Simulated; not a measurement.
A set of 12 reactions (hydrogenolysis), with CCSD(T)/CBS values in kJ/mol:

| reaction | ΔE |
| --- | --- |
| `N[SiH2][GeH2][Cl]` + H₂ → `N[SiH2][GeH3]` + HCl | 54.5 |
| `CCC(C)(O)CC` + H₂ → `CCC(C)(C)O` + CH₄ | -68.0 |
| `C[Si](F)([SiH3])Cl` + H₂ → `C[SiH](F)[SiH3]` + HCl | 93.6 |
| `C[SiH](F)OCF` + H₂ → `C[SiH2]OCF` + H–F | 136.2 |
| `CO/C(O)=C\C(=O)C(C)C` + H₂ → `CC(C)C=O` + `C=C(O)OC` | -23.4 |
| `CC(=O)[SiH2][SiH3]` + H₂ → `CC(=O)[SiH3]` + SiH₄ | -14.1 |
| `CB[SiH2]OC` + H₂ → `B[SiH2]OC` + CH₄ | -19.2 |
| `OC(F)(Cl)[TeH]` + H₂ → `OC(F)Cl` + H₂Te | -83.8 |
| `[I][GaH][CH]1CO1` + H₂ → `[GaH2][I]` + `C1CO1` | -26.4 |
| `CC[SiH2]CO` + H₂ → `CC[SiH2]C` + H₂O | -140.8 |
| `[SiH3]O[SiH2][GeH3]` + H₂ → `[SiH3]O[SiH3]` + GeH₄ | -8.0 |
| `C=[C]([GeH3])[InH2]` + H₂ → `C=[CH][GeH3]` + `[InH3]` | -18.6 |

Computed with an electronic-structure code on PBE0-D4/def2-TZVP structures; ΔE is electronic, products minus reactants. CBS: MP2 limit from def2 TZ/QZ plus the TZ coupled-cluster correction, frozen cores. This one scheme is used for every species. Functionals use def2-TZVPP. Elements past krypton have def2 core potentials. For Ga, Ge, I, In, Te outer-core shells are correlated without core-valence functions, which leaves a few kJ/mol of doubt a bond. Scalar relativity is left out up to krypton. One conformer a species, not always the lowest.

Question: Give the mean, mean absolute and largest difference (level minus CCSD(T)/CBS, kJ/mol) for: r2SCAN-D4, PBE0-D4, ωB97M-V, B2PLYP, r2SCAN, PBE0, MP2/def2-TZVPP, SCS-MP2/def2-TZVPP, CCSD/def2-TZVPP, HF/def2-QZVPP, MP2/def2-QZVPP, HF/CBS(def2), MP2/CBS(def2), CCSD/CBS(def2). (Estimate.)

Answer: Computed: 
| level | mean | mean absolute | largest |
| --- | --- | --- | --- |
| r2SCAN-D4 | 3.6 | 6.4 | 15.0 |
| PBE0-D4 | -0.5 | 5.6 | -12.1 |
| ωB97M-V | -1.9 | 4.7 | -12.9 |
| B2PLYP | -5.9 | 6.8 | -12.0 |
| r2SCAN | 1.6 | 5.9 | -10.8 |
| PBE0 | -6.6 | 7.2 | -18.6 |
| MP2/def2-TZVPP | 3.0 | 3.9 | 9.5 |
| SCS-MP2/def2-TZVPP | -3.0 | 3.8 | -10.7 |
| CCSD/def2-TZVPP | -8.3 | 8.3 | -19.3 |
| HF/def2-QZVPP | -26.4 | 27.0 | -51.7 |
| MP2/def2-QZVPP | 4.6 | 5.2 | 11.1 |
| HF/CBS(def2) | -26.4 | 27.1 | -51.6 |
| MP2/CBS(def2) | 5.8 | 6.5 | 12.8 |
| CCSD/CBS(def2) | -5.5 | 5.5 | -9.6 |

The largest T1 diagnostic in the set is 0.015, for `CC(=O)[SiH2][SiH3]` (customary mark 0.02).

CCSD(T)/CBS is a level of theory with its own doubt, and the functionals carry their triple-zeta basis error, so these figures describe this set and don't rank the functionals.

Wall times of runs on species here (2 to 22 atoms): PBE0-D4/def2-TZVPP single point (35 runs), 0.05 to 4.4 s each on 2 to 4 threads, plus one NVIDIA H100 GPU for 3 of the runs; B97M-V/def2-TZVPP single point (33 runs), 0.15 to 13 s each on 2 to 4 threads, plus one NVIDIA H100 GPU for 2 of the runs; PBE0-D4/def2-TZVP relaxation (35 runs), 0.15 s to 1.8 min each on 2 to 4 threads, plus one NVIDIA H100 GPU for 3 of the runs; PBE0-D4/def2-TZVP vibrational analysis (31 runs), 0.15 s to 3.8 min each on 2 to 4 threads. They ran on various AMD EPYC, Arm Neoverse and Intel Xeon processors (where recorded). Some hosts and some GPUs were shared, so the times are rough. The program was a development build.
